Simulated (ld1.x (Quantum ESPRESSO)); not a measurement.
## Pu PAW: all-electron and pseudo phase curves

- Element: plutonium (Pu)
- Generator: ld1.x (Quantum ESPRESSO) 7.5
- Type: PAW
- Functional: LDA (PZ)
- Relativity: fully relativistic
- Frozen core: [Xe] 4f14 5d10
- Valence charge: 16
- Reference configuration: 5f6 6s2 6p6 6d0 7s2 7p0
- Partial waves: 6s (bound): rcut 1.80, rcutus 1.95 bohr; 7s (bound): rcut 1.80, rcutus 1.95 bohr; 6p (bound): rcut 2.30, rcutus 2.50 bohr; 7p (bound, empty): rcut 2.30, rcutus 2.50 bohr; 6d (bound, empty): rcut 3.85, rcutus 4.45 bohr; 6d channel at 0.55 Ry: rcut 3.85, rcutus 4.45 bohr; 5f (bound): rcut 1.65, rcutus 1.85 bohr; 5f channel at 5 Ry: rcut 1.65, rcutus 1.85 bohr
- Local potential: all-electron potential smoothed inside 2.65 bohr (lloc = -1)
- Core correction: a·sin(br)/r model core, default radius (ld1.x builds one for every PAW set, though the input has nlcc=.false.)
- Augmentation charge: BESSEL, radius 1.60 bohr

Open shells are filled in proportion to 2j + 1 (rel_dist='average').

The phase is arctan(r·u′/u) with u = r·R(r), unwrapped; energies in Ry, scanned from -6 to 5 Ry. A pole is an energy at which the radial function vanishes at the test radius. The pseudo phase is shifted by a multiple of π to meet the all-electron one at the reference energy, and phase errors are pseudo minus all-electron; the curves can meet again beyond the range given. Levels narrower than the energy grid can be missing from the lists of poles.

A narrow feature of the pseudo curve, probably an extra level, lies near 0.54 Ry in the f7/2 channel; the grid steps over it, so the window and error are not given (n/a).

```json
{"channel": "s", "radius (bohr)": "4.83", "reference energy (Ry)": "-0.30", "poles, all-electron": "0.03, 2.47", "poles, pseudo": "0.03, 2.45", "unbroken range about the reference energy with phases within 0.05 rad": "below 3.7", "phase error 1 Ry above the reference energy (rad)": "-0.001"}
{"channel": "p1/2", "radius (bohr)": "4.83", "reference energy (Ry)": "-0.11", "poles, all-electron": "0.49, 3.07", "poles, pseudo": "0.48, 2.16, 4.51", "unbroken range about the reference energy with phases within 0.05 rad": "below 1.1", "phase error 1 Ry above the reference energy (rad)": "-0.016"}
{"channel": "p3/2", "radius (bohr)": "4.83", "reference energy (Ry)": "-0.07", "poles, all-electron": "-1.48, 0.77, 3.55", "poles, pseudo": "-1.48, 0.77, 3.61", "unbroken range about the reference energy with phases within 0.05 rad": "below 1.9", "phase error 1 Ry above the reference energy (rad)": "+0.000"}
{"channel": "d3/2", "radius (bohr)": "4.83", "reference energy (Ry)": "-0.13", "poles, all-electron": "0.01, 1.80, 4.82", "poles, pseudo": "0.19, 1.16", "unbroken range about the reference energy with phases within 0.05 rad": "-0.2 to 0.0", "phase error 1 Ry above the reference energy (rad)": "-0.419"}
{"channel": "d5/2", "radius (bohr)": "4.83", "reference energy (Ry)": "-0.10", "poles, all-electron": "0.07, 1.89, 4.94", "poles, pseudo": "-0.00, 1.31", "unbroken range about the reference energy with phases within 0.05 rad": "-0.1 to -0.1", "phase error 1 Ry above the reference energy (rad)": "-0.413"}
{"channel": "f5/2", "radius (bohr)": "4.83", "reference energy (Ry)": "-0.19", "poles, all-electron": "1.37, 3.67", "poles, pseudo": "1.41, 3.70", "unbroken range about the reference energy with phases within 0.05 rad": "below 0.5", "phase error 1 Ry above the reference energy (rad)": "+0.035"}
{"channel": "f7/2", "radius (bohr)": "4.83", "reference energy (Ry)": "-0.12", "poles, all-electron": "-0.10, 1.39, 3.71", "poles, pseudo": "-0.10, 1.43, 3.74", "unbroken range about the reference energy with phases within 0.05 rad": "n/a", "phase error 1 Ry above the reference energy (rad)": "n/a"}
```

The ghost test of this file was not conclusive.

Phases in the p3/2 channel:

```json
{"E (Ry)": "-6.00", "all-electron": "1.484", "pseudo": "1.484"}
{"E (Ry)": "-5.74", "all-electron": "1.482", "pseudo": "1.482"}
{"E (Ry)": "-5.48", "all-electron": "1.480", "pseudo": "1.480"}
{"E (Ry)": "-5.22", "all-electron": "1.478", "pseudo": "1.478"}
{"E (Ry)": "-4.96", "all-electron": "1.475", "pseudo": "1.475"}
{"E (Ry)": "-4.70", "all-electron": "1.473", "pseudo": "1.473"}
{"E (Ry)": "-4.44", "all-electron": "1.470", "pseudo": "1.470"}
{"E (Ry)": "-4.18", "all-electron": "1.466", "pseudo": "1.466"}
{"E (Ry)": "-3.92", "all-electron": "1.463", "pseudo": "1.463"}
{"E (Ry)": "-3.66", "all-electron": "1.459", "pseudo": "1.459"}
{"E (Ry)": "-3.40", "all-electron": "1.454", "pseudo": "1.454"}
{"E (Ry)": "-3.14", "all-electron": "1.449", "pseudo": "1.449"}
{"E (Ry)": "-2.88", "all-electron": "1.443", "pseudo": "1.443"}
{"E (Ry)": "-2.62", "all-electron": "1.436", "pseudo": "1.436"}
{"E (Ry)": "-2.36", "all-electron": "1.427", "pseudo": "1.427"}
{"E (Ry)": "-2.10", "all-electron": "1.417", "pseudo": "1.417"}
{"E (Ry)": "-1.84", "all-electron": "1.403", "pseudo": "1.403"}
{"E (Ry)": "-1.58", "all-electron": "1.372", "pseudo": "1.372"}
{"E (Ry)": "-1.32", "all-electron": "-1.756", "pseudo": "-1.756"}
{"E (Ry)": "-1.06", "all-electron": "-1.791", "pseudo": "-1.791"}
{"E (Ry)": "-0.80", "all-electron": "-1.837", "pseudo": "-1.837"}
{"E (Ry)": "-0.54", "all-electron": "-1.917", "pseudo": "-1.917"}
{"E (Ry)": "-0.28", "all-electron": "-2.117", "pseudo": "-2.117"}
{"E (Ry)": "-0.02", "all-electron": "-3.055", "pseudo": "-3.055"}
{"E (Ry)": "0.24", "all-electron": "-4.333", "pseudo": "-4.332"}
{"E (Ry)": "0.50", "all-electron": "-4.602", "pseudo": "-4.602"}
{"E (Ry)": "0.76", "all-electron": "-4.709", "pseudo": "-4.709"}
{"E (Ry)": "1.02", "all-electron": "-4.781", "pseudo": "-4.780"}
{"E (Ry)": "1.28", "all-electron": "-4.853", "pseudo": "-4.852"}
{"E (Ry)": "1.54", "all-electron": "-4.962", "pseudo": "-4.959"}
{"E (Ry)": "1.80", "all-electron": "-5.254", "pseudo": "-5.237"}
{"E (Ry)": "2.06", "all-electron": "-6.704", "pseudo": "-6.625"}
{"E (Ry)": "2.32", "all-electron": "-7.511", "pseudo": "-7.493"}
{"E (Ry)": "2.58", "all-electron": "-7.684", "pseudo": "-7.676"}
{"E (Ry)": "2.84", "all-electron": "-7.758", "pseudo": "-7.753"}
{"E (Ry)": "3.10", "all-electron": "-7.803", "pseudo": "-7.798"}
{"E (Ry)": "3.36", "all-electron": "-7.835", "pseudo": "-7.829"}
{"E (Ry)": "3.62", "all-electron": "-7.861", "pseudo": "-7.855"}
{"E (Ry)": "3.88", "all-electron": "-7.885", "pseudo": "-7.878"}
{"E (Ry)": "4.14", "all-electron": "-7.912", "pseudo": "-7.902"}
{"E (Ry)": "4.40", "all-electron": "-7.943", "pseudo": "-7.928"}
{"E (Ry)": "4.66", "all-electron": "-7.989", "pseudo": "-7.963"}
{"E (Ry)": "4.92", "all-electron": "-8.074", "pseudo": "-8.017"}
```

Time and hardware: the run behind this took 8.4 s of wall time on one thread (processor not recorded).
